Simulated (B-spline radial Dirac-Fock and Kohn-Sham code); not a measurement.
Binding energies of Mt⁸³⁺

System: the Mt⁸³⁺ ion, 1s2 2s2 2p6 3s2 3p6 3d8 (predicted ground configuration); nuclear rms radius 6.0196 fm (A = 277).

The run's input, task.json:

```json
{"items": [{
  "Z": 109,
  "q": 83,
  "cfg": [[1, 0, 2], [2, 0, 2], [2, 1, 6], [3, 0, 2], [3, 1, 6], [3, 2, 8]],
  "A": 277,
  "rrms": 6.0196,
  "do": ["binding"]
}]}
```

Run with: `python xray_run.py task.json out`

Level of theory: multi-electron Dirac-Fock with separately optimised hole states, Breit and Lamb-shift corrections added in first order; a B-spline atomic structure program. The model has no electron correlation. Energies are counted from the vacuum level.

All terms are in eV, carry their sign (relaxation lowers the binding energy) and add up to the binding energy; ⟨r⟩ is the mean radius of the orbital in the initial state.

```csv
subshell,−ε (Koopmans),relaxation,Breit,QED,binding energy,⟨r⟩ (bohr)
1s,185597.5,-65.51,-881.14,-478.17,184172.7,0.010
2s,42668.2,-20.93,-122.56,-90.41,42434.3,0.042
2p1/2,41667.0,-27.08,-203.61,-17.37,41418.9,0.033
2p3/2,32289.1,-18.41,-89.96,-14.03,32166.7,0.046
3s,15801.9,-3.27,-29.73,-21.93,15747.0,0.109
3p1/2,15357.9,-4.26,-48.01,-5.12,15300.5,0.101
3p3/2,12951.1,-2.59,-20.69,-4.74,12923.1,0.122
3d,12076.9,-3.53,-15.98,0.13,12057.6,0.109
```

For the deepest level, K (1s), the Breit terms make up -0.478 % of the binding energy, QED -0.260 % and orbital relaxation -0.036 %.

Spin-orbit splittings: 2p 9252.2 eV, 3p 2377.5 eV.

Going to the tabulated ground configuration of the next ion removes an electron from M4,5 (3d), computed at 12057.6 eV. NIST lists 11870 ± 190 eV as the ionisation energy of this species (theoretical), -187.56 eV from the computed value, within the stated uncertainty.
